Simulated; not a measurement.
Reactions of CH6Cl2Si2, SMILES `C[Si]([SiH3])(Cl)Cl`.

Program: an electronic-structure code. Geometries: PBE0-D4/def2-TZVP. ΔE: electronic, gas phase. CBS: MP2 limit from def2 TZ/QZ plus the TZ coupled-cluster correction, frozen cores. This one scheme is used for every species, atoms too. Functionals use def2-TZVPP. No spin–orbit coupling; open shells (•) take unrestricted orbitals. Spin–orbit coupling would lower the free atoms: a little for C, Cl, Si. Bonds to Se are less sure, by a few kJ/mol each and by 10 to 20 or more in all where they break to atoms, as the def2 sets lack core-valence functions. Scalar relativity is left out up to krypton. Each species was taken in one conformer, which may not be the lowest.

```tsv
reaction	CCSD/CBS(def2) (eV)	PBE0-D4 (eV)	CCSD(T)/CBS(def2) (eV)
`C[Si]([SiH3])(Cl)Cl` + H₂ → `C[SiH](Cl)Cl` + SiH₄	-0.28	-0.13	-0.21
`C[Si]([SiH3])(Cl)Cl` + NH₃ → `C[Si](N)(Cl)Cl` + SiH₄	-0.73	-0.59	-0.70
`C[Si]([SiH3])(Cl)Cl` + `FCC1=CS1` → `F[Si]([SiH3])(Cl)Cl` + `CCC1=CS1`	-2.04	-1.89	-2.02
`C[Si]([SiH3])(Cl)Cl` → `[SiH3]C[SiH](Cl)Cl`	-0.04	0.07	-0.04
`C[Si]([SiH3])(Cl)Cl` → C• + 2 Cl• + 6 H• + 2 Si•	37.49	37.84	37.96
`C[Si]([SiH3])(Cl)Cl` → `C[Si]Cl` + `[SiH3]Cl`	2.05	2.28	2.10
`C[Si]([SiH3])(Cl)Cl` + `CC[Se]C` → `C[Si](C)(Cl)Cl` + `CC[Se][SiH3]`	-1.22	-1.14	-1.21
`C[Si]([SiH3])(Cl)Cl` + CH₄ → `C[Si](C)([SiH3])Cl` + HCl	1.08	1.07	1.08
`C[Si]([SiH3])(Cl)Cl` + H₂O → `O[Si]([SiH3])(Cl)Cl` + CH₄	-1.05	-1.00	-1.03
`C[Si]([SiH3])(Cl)Cl` → `C[SiH](Cl)Cl` + `[SiH2]`	2.38	2.66	2.44
```

Largest T1 diagnostic: 0.014, for `[SiH2]`.

Wall-clock times of runs on species here (2 to 14 atoms): PBE0-D4/def2-TZVPP single point (21 runs), 0.05 to 6 s each on 2 to 4 threads, plus one NVIDIA H100 GPU for one of the runs; PBE0-D4/def2-TZVP vibrational analysis (19 runs), 0.15 s to 4 min each on 2 to 4 threads. They ran on various AMD EPYC, Arm Neoverse and Intel Xeon processors (where recorded). Some hosts and some GPUs were shared, and the program was a development build.
